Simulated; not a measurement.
All-electron atom: Bk LXXXIV in [Ne] 3s2 3p2 (the NIST ground configuration).

All-electron calculation, scalar-relativistic Kohn-Sham, r2SCAN, spin-polarised, spherical densities, finite nucleus; open shells are filled with parallel spins first (spin-orbit coupling, left out, can overturn this in heavy ions); meta-GGA in the generalised Kohn-Sham scheme; Fermi nuclear charge, rms radius 5.82 fm (estimated from 0.836 A^(1/3) + 0.57 fm). Program: a radial shooting solver on a logarithmic mesh with Libxc functionals.

Energy parts (eV):
| part | energy |
|---|---|
| total | -609585.15 |
| kinetic | 776996.20 |
| electron-nucleus | -1423252.65 |
| Hartree | 42779.54 |
| exchange-correlation | -6108.25 |

Orbitals (lengths in bohr, moments of r in powers of bohr; <r^-3> diverges for s and p1/2; r(90%) holds 90 % of the orbital's charge):
orbital  occ.  eigenvalue (eV)  r(90%)      <r^2>      <r>  <r^-3>
1s up       1        -140466.3  0.0235  0.0002245  0.01259       -
1s down     1        -140448.9  0.0235  0.0002244  0.01259       -
2s up       1        -33182.49  0.0818   0.003261  0.05231       -
2s down     1        -33174.60  0.0818   0.003259  0.05230       -
2p up       3        -28525.02  0.0806   0.002975  0.04930   61270
2p down     3        -28510.74  0.0805   0.002974  0.04930   61230
3s up       1        -13370.91   0.187    0.01872   0.1279       -
3s down     1        -13319.23   0.187    0.01874   0.1280       -
3p up       2        -12029.01   0.193    0.01966   0.1303   17970
3p down     0        -11978.44   0.194    0.01969   0.1304   17960

The highest occupied level is 3p up at -12029.0 eV. The density falls to 0.001 e/bohr^3 at r = 0.41 bohr. The spin density at the nucleus is -220.9 e/bohr^3 (1s -788.8, 2s 368.8, 3s 199.1). For comparison, the ionisation energy in NIST's Atomic Spectra Database is 13090 eV (theoretical). In exact Kohn-Sham theory the highest level is minus the ionisation energy, but local and semilocal functionals leave it too shallow, through self-interaction and a potential that decays too fast; potentials with the right tail come closer. Summed over all electrons, <r^2> = 0.1016 bohr^2, which gives a Langevin (diamagnetic) susceptibility term of -0.0805 x 10^-6 cm^3/mol.

Time and hardware: the calculation behind this took 0.13 s of wall time on one thread (processor not recorded).
